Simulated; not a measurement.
Stretching the Si1–H4 bond in F2H2Si (SMILES F[SiH2]F) (multiplicity 1 held, fragments rigid). Energies count from the point at 1.470 Å.
Geometry at that point (charge 0, multiplicity 1):
```xyz
5

Si     0.224    -0.146     0.361
F     -0.895    -0.951    -0.435
F      0.409     1.268    -0.347
H      1.490    -0.886     0.262
H     -0.250     0.079     1.733
```

Restricted levels (R-, RO-) in cc, def2 and unpolarised 6-31G sets keep to the state of the molecule at rest. Unrestricted levels (U-) break spin symmetry where that is lower. Curves can end on different states.

Correlated levels freeze the cores.

Run with an electronic-structure code. Values without a source in brackets are computed.

Problem. One of these levels gives 133.94 kcal/mol for the energy at R = 4.703 Å. Which one is it?
(A) R-r2SCAN/cc-pV(T+d)Z
(B) R-CCSD/cc-pV(T+d)Z
(C) U-r2SCAN/cc-pV(T+d)Z
(D) R-HF/cc-pV(T+d)Z

Solution. A, R-r2SCAN/cc-pV(T+d)Z. The others give 184.70 (R-HF/cc-pV(T+d)Z), 96.01 (U-r2SCAN/cc-pV(T+d)Z), 111.71 (R-CCSD/cc-pV(T+d)Z). With the bond stretched this far, CCSD on a closed-shell reference ends too high, as do R-HF and R-r2SCAN: that is a failure of these restricted methods, and their values are not the bond's true energy.

Doubts at one or more of the structures used: a restricted determinant that unrestricted orbitals would lower (R-HF/cc-pV(T+d)Z, R-r2SCAN/cc-pV(T+d)Z, R-CCSD/cc-pV(T+d)Z); a spin-contaminated determinant (U-r2SCAN/cc-pV(T+d)Z); other coupled-cluster roots lie near (R-CCSD/cc-pV(T+d)Z); T1 above 0.05 (R-CCSD/cc-pV(T+d)Z).
